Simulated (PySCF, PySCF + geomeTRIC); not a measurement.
Another site gives an ion 44641.28 eV lower (`O=[CH][GeH3]`) at the level PBE-D3(BJ)/def2-TZVP // TPSSh-D3(BJ)/def2-TZVP (PySCF).

A geometry relaxed with TPSSh-D3(BJ)/def2-TZVP in PySCF + geomeTRIC, charge 0, multiplicity 1:

```xyz
8

S      0.2598    -1.1338    -0.2113
C     -1.1901    -0.0508    -0.2548
H     -1.9427    -0.4314     0.4333
H     -0.8563     0.9408     0.0541
H      2.4751    -0.4916     0.3910
C      1.4973     0.0125     0.3090
H     -1.5863    -0.0210    -1.2681
O      1.3375     1.1836     0.5497
```

### Question
Write the SMILES of this molecule.

### Answer
`CSC=O`
